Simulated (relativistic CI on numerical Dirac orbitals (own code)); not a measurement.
**One change at a time: Pa¹⁷⁺**

Base calculation: Dirac-Coulomb-Breit CI, separate exchange-only KLI orbitals for each configuration, model QED, unscaled Slater integrals.

CI space (outside the closed core [Kr] 4d10 4f14): 5s2 5p6 5d6, 5s2 5p6 5d5 5f, 5s2 5p5 5d7, 5s2 5p6 5d5 6s, 5s2 5p6 5d5 5g, 5s2 5p6 5d5 6p, 5s 5p6 5d7, 5s2 5p5 5d6 5f, 5s2 5p6 5d4 5f 6s, 5s2 5p6 5d4 6s 6p, 5s2 5p5 5d6 5g, 5s 5p6 5d6 5f, 5s2 5p6 5d5 7s, 5s2 5p6 5d5 8s, 5s2 5p6 5d4 6s2, 5s2 5p6 5d3 5f 6s2, 5s2 5p6 5d3 5g 6s2, 5s2 5p6 5d3 6s2 6p, 5p6 5d8, 5p5 5d9, 5s 5p6 5d5 6s2, 5s 5p6 5d4 5f 6s2, 5s 5p6 5d4 5g 6s2, 5s 5p6 5d4 6s2 6p. Double excitations out of closed p, d and f shells are left out; levels of such configurations are missing from the list, as are those of other unlisted configurations, and high levels can miss mixing partners. These lack a partner that the ground configuration has and come out too high: 5s2 5p5 5d6 5f, 5s2 5p5 5d6 5g.

The lowest level and the first level of each name with at least 55 % of one term (blank where a level has no safe partner in the second run):

| Level | Base (cm⁻¹) | Shift (cm⁻¹) |
| --- | --- | --- |
| 5s2 5p6 5d6 5D_4 | 0 | 0 |
| 5s2 5p6 5d6 5D_3 | 55323 | -76 |
| 5s2 5p6 5d6 5D_1 | 64532 | -1033 |
| 5s2 5p6 5d6 3G_5 | 75023 | +1993 |
| 5s2 5p6 5d6 3H_6 | 75455 | +2505 |
| 5s2 5p6 5d6 3H_5 | 144376 | +1382 |
| 5s2 5p6 5d6 1I_6 | 151496 | +2235 |
| 5s2 5p6 5d6 1G_4 | 166592 | +1554 |
| 5s2 5p6 5d6 1S_0 | 252521 | -684 |
| 5s2 5p5 5d7 5G°_6 | 814514 | -15693 |
| 5s2 5p5 5d7 3P°_0 | 832097 | -16388 |

At this charge energies of transitions that change n are usually good to better than 1 %, and those within a shell (Δn = 0) to a few per cent. Terms inside the open d or f shell come out 10 to 20 % too wide with unscaled integrals.

One thing was changed in a second run, which moved the levels as shown. Which?
A. only the first 3 configurations
B. QED terms removed
C. Breit term removed
D. one mean potential for all configurations

A. Only the first 3 configurations. With fewer configurations the levels that remain lose their mixing partners.

LS names give the leading component of a level, which can be under half, so a name can repeat, a term be missing and a line seem to break the LS rules.

Of two timed runs behind this, the shorter took 0.84 s of wall time and the longer 18 s, on one thread of Arm Neoverse V2. The hosts were shared, so the times are rough.
